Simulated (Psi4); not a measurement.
CF₄, singlet, at a GFN2-xTB geometry.

Psi4 was given this input:
```
memory 2 GB

molecule {
0 1
C     0.00000000    0.00000000   -0.00000000
F     0.76156680    0.76669051    0.74768414
F    -0.74940203   -0.75691441    0.76961488
F    -0.76791520    0.75064431   -0.75740957
F     0.75575043   -0.76042041   -0.75988945
}

set {
  basis cc-pvdz
  freeze_core true
}

energy('mp3')
print_variables()
```

### Question
What is the computed MP2 correlation energy (Psi4 with MP3/cc-pVDZ)?

### Answer
-0.8683 Eh

### Question
What is the computed number of basis functions (MP3/cc-pVDZ)?

### Answer
70

### Question
Estimate the total energy that MP3/cc-pVDZ returns for this input.

### Answer
-436.5327 Eh
